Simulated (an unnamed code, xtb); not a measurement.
**Two structures of C2H7AlFN**

Structure I is `[CH3][Al]([F])[CH2]N`, a singlet and structure II is a singlet given by its coordinates. Both are isolated molecules in the gas phase, relaxed with B3LYP-D3(BJ)/def2-SVP; the shapes shown needn't be the lowest conformers.

I (Å):

```yaml
atoms:
  - { symbol: C, position_ang: [2.8727, 0.5447, 0.5607] }
  - { symbol: C, position_ang: [-0.0093, -0.9654, 1.9603] }
  - { symbol: Al, position_ang: [1.7196, -0.0069, 2.0344] }
  - { symbol: F, position_ang: [2.2459, 0.3724, 3.5836] }
  - { symbol: N, position_ang: [-0.6942, -1.2743, 3.2344] }
  - { symbol: H, position_ang: [3.8739, 0.0892, 0.6580] }
  - { symbol: H, position_ang: [2.4716, 0.2694, -0.4283] }
  - { symbol: H, position_ang: [3.0234, 1.6385, 0.5720] }
  - { symbol: H, position_ang: [0.1263, -1.9096, 1.3972] }
  - { symbol: H, position_ang: [-0.7082, -0.3969, 1.3157] }
  - { symbol: H, position_ang: [-0.8588, -0.4136, 3.7578] }
  - { symbol: H, position_ang: [-0.0798, -1.8266, 3.8339] }
```

II (Å):

```xyz
12

C     1.2718   -1.9380   -1.6541
C     0.5468    1.1338   -0.7115
Al    1.5440   -0.6350   -0.1997
F     0.4578   -0.8367    1.1498
N    -0.4131    1.3893    0.1182
H     0.2027   -2.0770   -1.8929
H     1.7812   -1.6259   -2.5835
H     1.6752   -2.9310   -1.3887
H     3.0084   -0.1909    0.2644
H     0.6545    1.8860   -1.5101
H    -0.5271    0.6921    0.8769
H    -1.0336    2.1996    0.0750
```

Close contacts (Å): C1–Al3 1.97, C2–Al3 2.09, C2–N5 1.29, Al3–F4 1.74, C1–H6 1.10, C1–H7 1.10, C1–H8 1.10, C2–H10 1.10, Al3–H9 1.60, N5–H11 1.04, N5–H12 1.02.

Problem. Estimate which is lower in electronic energy at CCSD(T)/def2-SVP + ΔMP2/def2-TZVPP, and by roughly how much.

Solution. The CCSD(T)/def2-SVP + ΔMP2/def2-TZVPP calculation puts structure I lower, by 14.3 kcal/mol.

Level by level:

```
                             level               geometry  E(II) − E(I) (kcal/mol)  departure from the last row (kcal/mol)  job, with rough time for the two
             B3LYP-D3(BJ)/def2-SVP  B3LYP-D3(BJ)/def2-SVP                      +9.6                                    −4.7             optimisation, 2.8 min
                       HF/def2-SVP  B3LYP-D3(BJ)/def2-SVP                      +6.5                                    −7.8           part of the CCSD(T) run
                      MP2/def2-SVP  B3LYP-D3(BJ)/def2-SVP                     +12.3                                    −2.1           part of the CCSD(T) run
                  CCSD(T)/def2-SVP  B3LYP-D3(BJ)/def2-SVP                      +8.9                                    −5.4                      single point
CCSD(T)/def2-SVP + ΔMP2/def2-TZVPP  B3LYP-D3(BJ)/def2-SVP                     +14.3                                                        single point, 73 s
```

The levels shown agree on the order. The largest departure from CCSD(T)/def2-SVP + ΔMP2/def2-TZVPP is that of HF/def2-SVP, 7.8 kcal/mol. Levels run at GFN2-xTB geometries aren't shown. The last row adds to CCSD(T) the change of the MP2 difference between the two basis sets, here +5.4 kcal/mol, a large step that makes the value less sure.

With harmonic frequencies from B3LYP-D3(BJ)/def2-SVP (ideal gas, rigid rotor, one conformer each, 298.15 K, 1 atm): on the last row, ΔE + ΔZPE = +12.8 kcal/mol. A mode under 50 cm⁻¹ makes harmonic enthalpies and free energies unreliable, so none is given.

The correlated steps freeze 9 core orbitals. Programs: unnamed code; the last row on 2 threads of AMD EPYC (Zen 3) on a shared host.

Timing: 14 timed runs behind this (inputs of 12 atoms), on 2 threads of AMD EPYC (Zen 3). The machines were shared with other jobs. The unnamed code was a development build.
